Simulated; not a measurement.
Gas-phase electronic energies from the program, PBE0-D4/def2-TZVP geometries. CBS: MP2 limit from def2 TZ/QZ plus the TZ coupled-cluster correction, frozen cores. DFT in def2-TZVPP. For Se outer-core shells are correlated without core-valence functions, which leaves a few kJ/mol of doubt a bond. Scalar relativity is left out up to krypton. Each species was taken in one conformer, which may not be the lowest.

Consider the formal exchange of groups at a B–B bond: `ClBB[SeH]` + `C=NC#N` → `C=NB[SeH]` + `N#CBCl`.

```
             level  ΔE (kJ/mol)
         revPBE-D4       -163.9
            B97M-V       -169.3
              BLYP       -177.6
RPA@PBE/def2-TZVPP       -166.8
    MP2/def2-TZVPP       -182.7
     HF/def2-QZVPP       -173.5
     MP2/CBS(def2)       -184.5
    CCSD/CBS(def2)       -176.4
```

Q: What does CCSD(T)/CBS give? (An estimate is asked.)

A: The calculation gave: -175.2 kJ/mol. The listed levels differ from it by 11.3, 5.9, -2.4, 8.4, -7.5, 1.7, -9.3, -1.2 kJ/mol.

Q: What do rigid-rotor, harmonic-oscillator terms from PBE0-D4/def2-TZVP frequencies (298.15 K, 1 bar) make of the CCSD(T)/CBS value? (Best estimate.)

A: The calculation gave: ΔZPE = 0.0 kJ/mol, ΔH = -174.4 kJ/mol, ΔS = 6 J/(mol·K), ΔG = -176.1 kJ/mol.

Largest T1 diagnostic among the species: 0.016.

Leaving LDA and LC-ωPBE aside and taking each functional with its dispersion term where it has one, the values, not all of them listed here, spread over 16.3 kJ/mol, from ωB97M-V to revPBE-D4. LDA lies −6.4 kJ/mol from PBE without D4. At CCSD(T), def2-SVP lies −8.1 kJ/mol from the extrapolated value and def2-TZVPP +1.8 kJ/mol.

CCSD(T)/CBS has its own doubt, a few kJ/mol and more with outer-core shells, so smaller differences from it don't rank the levels.

Wall times of runs on species here (5 to 8 atoms): revPBE-D4/def2-TZVPP single point (4 runs), 0.85 to 2.7 s each; PBE0-D4/def2-TZVPP single point (4 runs), 1.1 to 5.5 s each; LC-wPBE/def2-TZVPP single point (3 runs), 1.4 to 4.4 s each; wB97M-V/def2-TZVPP single point (4 runs), 3.6 to 17 s each; PBE0-D4/def2-TZVP relaxation (4 runs), 10 to 45 s each; PBE0-D4/def2-TZVP vibrational analysis (4 runs), 28 s to 2.5 min each. They ran on 2 threads of Arm Neoverse V1 or Arm Neoverse V2 (where recorded). Some hosts were shared, so the times are rough. The program was a development build.
